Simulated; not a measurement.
Reactions of CH7BSiZn (`C[SiH2][BH][ZnH]`).

Calculated with an electronic-structure code (gas phase, PBE0-D4/def2-TZVP geometries, no zero-point term in ΔE). CCSD(T)/CBS adds triple-zeta CCSD(T) − MP2 to the extrapolated MP2 energy (def2 sets, frozen cores). This one scheme is used for every species. Scalar relativity is left out up to krypton. One conformer a species, not always the lowest.

Problem. Order these by ΔE at CCSD(T)/CBS, lowest first. (An estimate is asked.)
A. `C[SiH2][BH][ZnH]` + `B[SiH2]O` → `O[SiH2][BH][ZnH]` + `B[SiH2]C`
B. `C[SiH2][BH][ZnH]` + `BSC` → `BS[SiH2]C` + `C[BH][ZnH]`
C. `C[SiH2][BH][ZnH]` + H₂O → `O[SiH2][BH][ZnH]` + CH₄
D. `C[SiH2][BH][ZnH]` + acetylene → `C#C[BH][ZnH]` + `C[SiH3]`
E. `C[SiH2][BH][ZnH]` + `CBS` → `C[SiH2]BS` + `C[BH][ZnH]`
F. `C[SiH2][BH][ZnH]` + `NCO[SiH3]` → `NC[O][ZnH]` + `C[SiH2]B[SiH3]`
G. `C[SiH2][BH][ZnH]` + `CC(O)Cl` → `C[SiH2]BO` + `C[CH](Cl)[ZnH]`

Solution. G (-45.8 kcal/mol), B (-27.4 kcal/mol), C (-22.9 kcal/mol), D (-17.9 kcal/mol), A (-1.9 kcal/mol), E (+1.1 kcal/mol), F (+8.8 kcal/mol).

Largest T1 diagnostic: 0.016, for `NC[O][ZnH]`.

Wall-clock times of runs on species here: PBE0-D4/def2-TZVP vibrational analysis (15 runs), 0.8 s to 3.3 min each. They ran on 2 to 4 threads of various AMD EPYC, Arm Neoverse and Intel Xeon processors (where recorded). Some shared hosts; development build.
